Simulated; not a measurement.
The numbers below are computed, except where a source is named.
The strontium ion Sr+, 37 electrons, occupied as [Kr] 5s1.

Level of theory: Dirac Kohn-Sham, PW91, spin-unpolarised, spherical densities, point nucleus (a radial shooting solver on a logarithmic mesh with Libxc functionals).

Energy parts (hartree):
| part | energy |
|---|---|
| total | -3180.19012 |
| kinetic | 3275.88535 |
| electron-nucleus | -7665.09985 |
| Hartree | 1314.57444 |
| exchange-correlation | -105.55006 |

Orbitals (lengths in bohr, moments of r in powers of bohr; r(max) is where P^2 peaks):
orbital  occ.  eigenvalue (hartree)   r(max)     <r^2>  small-component weight
1s1/2       2             -585.7832  0.02553  0.002067                1.91e-02
2s1/2       2             -79.51278   0.1452   0.03501                3.84e-03
2p1/2       2             -72.39150   0.1136   0.02669                3.83e-03
2p3/2       4             -69.87613   0.1171   0.02810                3.73e-03
3s1/2       2             -12.49638   0.4359    0.2780                9.68e-04
3p1/2       2              -9.91003   0.4248    0.2821                9.15e-04
3p3/2       4              -9.52429   0.4337    0.2941                8.87e-04
3d3/2       4              -4.98253   0.3749    0.3002                7.71e-04
3d5/2       6              -4.91522   0.3776    0.3046                7.63e-04
4s1/2       2              -1.73778    1.190     2.087                1.83e-04
4p1/2       2              -1.10113    1.307     2.724                1.43e-04
4p3/2       4              -1.05803    1.334     2.843                1.38e-04
4d3/2       0              -0.25234    1.987     9.473                4.89e-05
4d5/2       0              -0.24990    2.004     9.635                4.81e-05
5s1/2       1              -0.30752    3.425     17.14                2.60e-05
5p1/2       0              -0.20276    4.226     26.70                1.71e-05
5p3/2       0              -0.19883    4.297     27.54                1.67e-05

The highest occupied level is 5s1/2 at -8.368 eV. For comparison, the ionisation energy in NIST's Atomic Spectra Database is 11.030 eV (measured). In exact Kohn-Sham theory the highest level is minus the ionisation energy, but local and semilocal functionals leave it too shallow, through self-interaction and a potential that decays too fast; potentials with the right tail come closer.

Beside tabulated values, note that spin-unpolarised runs miss the spin-polarisation part of the exchange energy of open shells.

Time and hardware: the calculation behind this took 0.14 s on one thread of Intel Xeon Platinum 8488C. The host was shared with other jobs.
